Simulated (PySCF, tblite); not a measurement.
Isomers of C6H9OP, one GFN2-xTB conformer each. Single-point energies are computed at PBE0/pcSseg-1 (PySCF, gas phase, no added dispersion term), electronic only.

| SMILES | GFN2-xTB relative energy (kcal/mol) |
| --- | --- |
| C#C[P@@H](=O)C1CCC1 | 29.1 |
| C=CC1=CC[P@H](=O)C1 | 0.0 |
| C=C/C=P/CC(C)=O | 49.7 |

Conformers: `[CH:1]#[C:2][P@@H:3](=[O:4])[CH:5]1[CH2:6][CH2:7][CH2:8]1` with C2–P3–C5–C6 62°, P3–C5–C6–C7 102°, C5–C6–C7–C8 10°, C6–C7–C8–C5 -10°, P3–C5–C8–C7 -105°; `[CH2:1]=[CH:2][C:3]1=[CH:4][CH2:5][P@H:6](=[O:7])[CH2:8]1` with C1–C2–C3–C4 175°, C3–C4–C5–P6 -18°, C4–C5–P6–O7 150°, C5–P6–C8–C3 -23°, C2–C3–C8–P6 -163°; `[CH2:1]=[CH:2]/[CH:3]=[P:4]/[CH2:5][C:6]([CH3:7])=[O:8]` with C1–C2–C3–P4 180°, C3–P4–C5–C6 64°, P4–C5–C6–C7 82°.

Problem. What does PBE0/pcSseg-1 give for the same structures?

Solution. 
```csv
SMILES,PBE0/pcSseg-1 E (Eh),PBE0/pcSseg-1 (kcal/mol),GFN2-xTB (kcal/mol),point group
C=CC1=CC[P@H](=O)C1,-650.07021,0.0,0.0,C1
C=C/C=P/CC(C)=O,-650.04014,18.9,49.7,C1
C#C[P@@H](=O)C1CCC1,-649.99545,46.9,29.1,C1
```

Both levels put the same isomer lowest; measured from each level's own lowest isomer, the values differ by up to 30.8 kcal/mol (C=C/C=P/CC(C)=O: 49.7 against 18.9). As drawn, the lowest has a C=C bond outside aromatic rings, which the highest lacks; the highest has a four-membered ring and a C≡C bond, which the lowest lacks.

Problem. Which frontier levels, dipoles and rotational constants go with these structures?

Solution. 
```json
{"SMILES": "C=CC1=CC[P@H](=O)C1", "HOMO (eV, PBE0/pcSseg-1)": "-7.00", "LUMO (eV)": "-1.17", "dipole (D)": "3.97", "A, B, C (MHz)": "4066, 1094, 895.6"}
{"SMILES": "C=C/C=P/CC(C)=O", "HOMO (eV, PBE0/pcSseg-1)": "-6.66", "LUMO (eV)": "-2.26", "dipole (D)": "1.42", "A, B, C (MHz)": "2960, 950.1, 815.2"}
{"SMILES": "C#C[P@@H](=O)C1CCC1", "HOMO (eV, PBE0/pcSseg-1)": "-7.74", "LUMO (eV)": "-0.38", "dipole (D)": "4.34", "A, B, C (MHz)": "2908, 1300, 978.6"}
```

Problem. What happens when harmonic zero-point energies from GFN2-xTB frequencies are added?

Solution. 
| SMILES | ZPE (kcal/mol) | electronic (kcal/mol) | with ZPE (kcal/mol) |
| --- | --- | --- | --- |
| C=CC1=CC[P@H](=O)C1 | 82.6 | 0.0 | 0.0 |
| C=C/C=P/CC(C)=O | 82.4 | 18.9 | 18.7 |
| C#C[P@@H](=O)C1CCC1 | 83.0 | 46.9 | 47.4 |

The zero-point energies span 0.6 kcal/mol. The order is unchanged.

Wall-clock times with 17 atoms in the input, where recorded: PBE0/pcSseg-1 NMR shielding in PySCF (3 runs), 26 to 79 s each. They ran on one thread of Arm Neoverse V2 (where recorded). The times give a sense of scale. Some hosts were shared with other jobs, which can slow a run.
